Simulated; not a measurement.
**Cost against result**

Saddle point of CH$_{6}$GaNS, closed shell (CH₆GaNS ([CH3][NH][GaH][SH]) → CH₅N ([CH3][NH2]) + GaHS ([S][GaH]) (still joined by a long Ga–N bond); bonds formed: N2–H5; bonds broken: S4–H5; bonds weakened to dative contacts: Ga1–N2), PBE0-D4/def2-TZVP structure:

```xyz
10
angstrom
Ga -0.6111 -0.6473 1.4722
N -0.3037 0.4604 -0.1201
C 0.4262 -0.0555 -1.2701
S 0.6884 0.6788 2.5224
H 0.4505 1.0299 0.9940
H -1.4872 -1.9228 1.5415
H -1.0856 1.0336 -0.4191
H 1.3388 -0.5496 -0.9246
H 0.7296 0.7554 -1.9384
H -0.1459 -0.7828 -1.8578
```

Barriers are electronic and count from the start structure reached by relaxing down the imaginary mode.

Program: an electronic-structure code. Basis: as named in each row. Cores are frozen in the correlated methods. Filled d shells of the heavier atoms are correlated. The def2 sets are not built for correlating such inner shells, so the correlated values are less sure here. B3LYP uses VWN-RPA correlation. Extrapolation: Hartree–Fock as exp(−7.88 √X), correlation as X^−2.97.

Times are rough, for one single point on 4 threads of a shared host (Arm Neoverse V1).

The estimate by CCSD(T) at an estimated basis limit (MP2 extrapolated from triple and quadruple zeta, plus CCSD(T) − MP2 in triple zeta) is 121.3 kJ/mol.

```json
{"method": "HF", "basis": "STO-3G", "time (s)": "under 1", "barrier (kJ/mol)": "242.0", "method less estimate": "120.7"}
{"method": "SPW92", "basis": "def2-SVP", "time (s)": "under 1", "barrier (kJ/mol)": "71.1", "method less estimate": "-50.2"}
{"method": "B3LYP-D4", "basis": "6-31G", "time (s)": "1", "barrier (kJ/mol)": "109.0", "method less estimate": "-12.3"}
{"method": "PBE-D4", "basis": "def2-SVP", "time (s)": "1", "barrier (kJ/mol)": "84.2", "method less estimate": "-37.1"}
{"method": "PBE-D4", "basis": "STO-3G", "time (s)": "1", "barrier (kJ/mol)": "116.8", "method less estimate": "-4.5"}
{"method": "SPW92", "basis": "def2-TZVPP", "time (s)": "1", "barrier (kJ/mol)": "79.6", "method less estimate": "-41.7"}
{"method": "PBE0-D4", "basis": "def2-SVP", "time (s)": "1", "barrier (kJ/mol)": "100.8", "method less estimate": "-20.5"}
{"method": "BLYP-D4", "basis": "def2-TZVPP", "time (s)": "2", "barrier (kJ/mol)": "103.5", "method less estimate": "-17.8"}
{"method": "PBE-D4", "basis": "def2-TZVPP", "time (s)": "2", "barrier (kJ/mol)": "91.6", "method less estimate": "-29.7"}
{"method": "BHLYP-D4", "basis": "def2-TZVPP", "time (s)": "3", "barrier (kJ/mol)": "135.5", "method less estimate": "14.2"}
{"method": "B3LYP-D4", "basis": "def2-TZVPP", "time (s)": "3", "barrier (kJ/mol)": "116.1", "method less estimate": "-5.2"}
{"method": "CAM-B3LYP-D4", "basis": "def2-TZVPP", "time (s)": "3", "barrier (kJ/mol)": "126.2", "method less estimate": "4.9"}
{"method": "PBE0-D4", "basis": "def2-TZVPP", "time (s)": "4", "barrier (kJ/mol)": "107.4", "method less estimate": "-13.9"}
{"method": "r2SCAN-D4", "basis": "def2-TZVPP", "time (s)": "5", "barrier (kJ/mol)": "103.2", "method less estimate": "-18.1"}
{"method": "wB97M-V", "basis": "def2-SVP", "time (s)": "6", "barrier (kJ/mol)": "114.6", "method less estimate": "-6.7"}
{"method": "r2SCAN0-D4", "basis": "def2-TZVPP", "time (s)": "6", "barrier (kJ/mol)": "114.3", "method less estimate": "-7.0"}
{"method": "RPA on PBE", "basis": "def2-TZVPP", "time (s)": "6", "barrier (kJ/mol)": "119.3", "method less estimate": "-2.0"}
{"method": "CCSD(T)", "basis": "def2-SVP", "time (s)": "6", "barrier (kJ/mol)": "123.7", "method less estimate": "2.4"}
{"method": "B2PLYP", "basis": "def2-TZVPP", "time (s)": "6", "barrier (kJ/mol)": "118.2", "method less estimate": "-3.1"}
{"method": "PBE-QIDH", "basis": "def2-TZVPP", "time (s)": "6", "barrier (kJ/mol)": "116.8", "method less estimate": "-4.5"}
{"method": "wB97X-V", "basis": "def2-TZVPP", "time (s)": "8", "barrier (kJ/mol)": "127.3", "method less estimate": "6.0"}
{"method": "wB97M-V", "basis": "def2-TZVPP", "time (s)": "9", "barrier (kJ/mol)": "122.2", "method less estimate": "0.9"}
{"method": "B97M-V", "basis": "def2-TZVPP", "time (s)": "11", "barrier (kJ/mol)": "113.3", "method less estimate": "-8.0"}
{"method": "MP2", "basis": "def2-QZVPP", "time (s)": "24", "barrier (kJ/mol)": "114.4", "method less estimate": "-6.9"}
{"method": "CCSD(T)", "basis": "def2-TZVPP", "time (s)": "140", "barrier (kJ/mol)": "121.5", "method less estimate": "0.2"}
```

All methods are single points on the PBE0-D4 structures.

No T1 diagnostic of these runs exceeds 0.016.

Labels in which every atom is bracketed show which atoms are joined, not bond orders.
